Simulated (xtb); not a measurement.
C4NiO4 (SMILES [O+]#[C-]->[Ni](<-[C-]#[O+])(<-[C-]#[O+])<-[C-]#[O+]), singlet, geometry from GFN2-xTB (such geometries of metal compounds can be far from the true shape).

Input for xtb:
```
$ xtb mol.xyz --gfn 2 --alpb chcl3 --json

# file mol.xyz
9

Ni    -0.00003582    -0.00773716     0.01960940
O      1.93923716     1.49032821    -1.61885180
C      1.19284818     0.91499975    -0.99111156
O      1.44317332    -1.42618256     2.16326098
C      0.88547197    -0.88079153     1.34248493
O     -1.42199832    -1.96263108    -1.66803699
C     -0.87547925    -1.21207300    -1.01987292
O     -1.94751852     1.86910439     1.19287458
C     -1.19927282     1.14744715     0.74402434
```

**Question.** What does this run give for the partial charges in atom order, HOMO-LUMO gap, dipole moment?

**Answer.** 
The partial charges in atom order is Ni1 -1.15, O2 -0.07, C3 0.36, O4 -0.07, C5 0.36, O6 -0.07, C7 0.36, O8 -0.07, C9 0.36 and the HOMO-LUMO gap is 3.68 eV. The dipole moment is 0.005 D, which is zero within the small distortions of this nearly tetrahedral geometry.
